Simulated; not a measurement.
Input:

```yaml
crystal:
  periodic: [false, false, false]
  atoms:
    - { symbol: Ti, position_ang: [0.0, 0.0, 0.0] }
    - { symbol: Cl, position_ang: [0.0, 0.0, 2.72] }
    - { symbol: O, position_ang: [1.8106, 0.0, -0.6394] }
    - { symbol: H, position_ang: [2.1269, -0.9521, -0.756] }
    - { symbol: Cl, position_ang: [-1.1163, 1.9339, -0.7892] }
    - { symbol: "N", position_ang: [-0.9703, -1.681, -0.686] }
    - { symbol: H, position_ang: [-1.5052, -2.2973, -0.0095] }
    - { symbol: H, position_ang: [-0.9349, -1.9302, -1.7156] }
    - { symbol: Br, position_ang: [-2.7046, 0.0086, 0.8987] }
    - { symbol: H, position_ang: [-1.522, 0.0048, 2.2375] }
basis:
  gaussian: { orbitals: def2-SVP }
hamiltonian:
  xc: pbe
relax:
  f_tol: 0.15
  max_steps: 25
  restrain:
    - { distance: [0, 8], at: 2.55, k: 30.0 }
    - { distance: [9, 1], at: 1.37, k: 30.0 }
    - { distance: [0, 1], at: 3.57, k: 30.0 }
    - { distance: [9, 8], at: 2.75, k: 30.0 }
```

Launched with:

```bash
$ dft run input.yaml --threads 4 --pin off --max-ram 5120MiB --backend cpu --events-out ev --progress --plain --runs-dir out
```

Hardware: 4 threads of Intel(R) Xeon(R) 6975P-C (Granite Rapids), on a shared host.

Task: Roughly how long does this run take, and how much memory?

Result: 36 s, with a peak of 0.26 GiB, for 25 ionic steps.
